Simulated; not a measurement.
Saddle point of C$_{2}$H$_{8}$AlN, singlet (C₂H₈AlN ([CH3][N]([CH3])[AlH2]) → C₂H₅N (C=NC) + AlH₃ (still joined by a long Al–N bond); bonds formed: Al1–H5; bonds broken: C4–H5; bonds weakened to dative contacts: Al1–N2), PBE0-D4/def2-TZVP structure:

```csv
atom,x (Å),y (Å),z (Å)
Al1,-0.7507,1.2476,0.6381
N2,0.7325,0.0164,0.1019
C3,0.5616,-1.3849,0.4639
C4,0.3701,0.3413,-1.1138
H5,-1.3644,1.0134,-0.9216
H6,-1.5977,0.3660,1.6473
H7,-0.2436,2.7343,0.8448
H8,1.2455,-2.0063,-0.1207
H9,0.7935,-1.5154,1.5193
H10,-0.4623,-1.7389,0.2936
H11,0.6460,1.3232,-1.4922
H12,0.0697,-0.3969,-1.8607
```

Energies are electronic, without zero-point energy. Barriers and step energies count from the start structure reached by relaxing down the imaginary mode; all methods use the PBE0-D4 structures, on which another method's saddle can fall below an end. Program: an electronic-structure code. Basis: def2-TZVPP, with def2-QZVPP for the basis limit. Cores are frozen in the correlated methods. B3LYP uses VWN-RPA correlation. Extrapolation: Hartree–Fock as exp(−7.88 √X), correlation as X^−2.97.

```tsv
method	barrier (eV)	step energy (eV)
SPW92	?	0.959
PBE-D4	1.604	0.812
BLYP-D4	1.650	0.705
r2SCAN-D4	1.648	0.815
B97M-V	1.671	0.686
PBE0-D4	1.763	0.870
B3LYP-D4	?	0.765
r2SCAN0-D4	1.785	0.870
BHLYP-D4	1.943	0.802
CAM-B3LYP-D4	1.890	0.811
wB97X-V	1.859	0.820
wB97M-V	?	0.814
B2PLYP	1.851	0.802
PBE-QIDH	1.901	0.913
RPA on PBE	1.782	0.750
HF	2.049	0.645
MP2	1.963	0.889
CCSD	1.934	0.778
CCSD(T)	1.853	0.761
```

Problem. Fill in the withheld barriers. (To be estimated.)

Solution. The calculation gives: SPW92 1.629; wB97M-V 1.827; B3LYP-D4 1.781 eV. Each is the energy of the saddle less that of the start structure, by the same method.

For comparison, the barrier by CCSD(T) at an estimated basis limit (MP2 extrapolated from triple and quadruple zeta, plus CCSD(T) − MP2 in triple zeta) is 1.859 eV.

T1 diagnostic: at most 0.017.

Such eliminations are a main way in which metal alkyl precursors decompose in metal-organic vapour deposition.

Labels in which every atom is bracketed show which atoms are joined, not bond orders.

For scale, one of the runs: CCSD(T)/def2-TZVPP, 247 basis functions, launched by `dft run in.yaml --threads 4 --pin off --events-out ev --progress --plain --max-ram 9574MiB`. Time: 74 s of wall clock on 4 CPU threads of an Arm Neoverse V2; the host was shared. Peak host memory: 5 GiB.
